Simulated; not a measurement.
`C=C[SiH](F)Br` + `F[SiH3]` → `F[SiH2][SiH](F)Br` + ethylene at 500 K and 1 bar (formal exchange of groups at the Si–C bond).

Computed with an electronic-structure code on PBE0-D4/def2-TZVP structures; ΔE is electronic, products minus reactants. CCSD(T)/CBS adds triple-zeta CCSD(T) − MP2 to the extrapolated MP2 energy (def2 sets, frozen cores). This one scheme is used for every species. For Br outer-core shells are correlated without core-valence functions, which leaves a few kJ/mol of doubt a bond. Scalar relativity is left out up to krypton. One conformer a species, not always the lowest.

```
            species  CCSD(T)/CBS energy (Eh)  H − E (kJ/mol)  S (J/(mol·K))
    `C=C[SiH](F)Br`              -3040.80170           189.5          410.2
          `F[SiH3]`               -390.72345            94.1          267.5
`F[SiH2][SiH](F)Br`              -3353.03256           134.3          441.7
              `C=C`                -78.48111           155.1          245.3
```

H − E and S are ideal-gas, rigid-rotor, harmonic terms from PBE0-D4/def2-TZVP, for one conformer and one mirror image of each species. 1 Eh = 2625.50 kJ/mol, R = 8.31446 J/(mol·K).

**Question.** By hand: ΔE, ΔH, ΔS and ΔG.

**Answer.** ΔE = (-3353.03256) + (-78.48111) − (-3040.80170) − (-390.72345) = 0.01148 Eh = 30.1 kJ/mol. Δ(H − E) = 134.3 + 155.1 − 189.5 − 94.1 = 5.8, so ΔH = 35.9 kJ/mol. ΔS = 441.7 + 245.3 − 410.2 − 267.5 = 9.3 J/(mol·K). ΔG = 35.9 − 500 × (9.3)/1000 = 31.2 kJ/mol.

**Question.** By hand: the equilibrium constant, and the temperature at which ΔG would vanish if ΔH and ΔS stayed fixed.

**Answer.** log₁₀ K = −ΔG/(RT ln 10) = -3.3. ΔG = 0 at ΔH/ΔS = 3860 K, far beyond where these terms or the molecules hold.

The number of gas molecules stays the same, so ΔS is small and ΔH decides. A doubt of 5 kJ/mol in ΔE shifts log₁₀ K by 0.5 here. Other conformers and mirror images would add mixing entropy, several J/(mol·K) or more a flexible species. Modes under 60 cm⁻¹, often nearly free rotors, make the harmonic entropy too high. These are equilibria of isolated gas molecules and say nothing of rates. Largest T1 diagnostic: 0.011 (customary marks: 0.02 for closed shells, 0.045 for open ones).

Wall-clock times of runs on species here (5 to 9 atoms): PBE0-D4/def2-TZVP relaxation (4 runs), 2.8 to 21 s each on 2 to 4 threads, plus one NVIDIA H100 GPU for one of the runs; PBE0-D4/def2-TZVP vibrational analysis (4 runs), 7.5 to 88 s each on 2 to 4 threads, plus one NVIDIA H100 GPU for one of the runs. They ran on AMD EPYC 7R13 or AMD EPYC 9R45 (where recorded). Some hosts and some GPUs were shared, so the times are rough. The program was a development build.
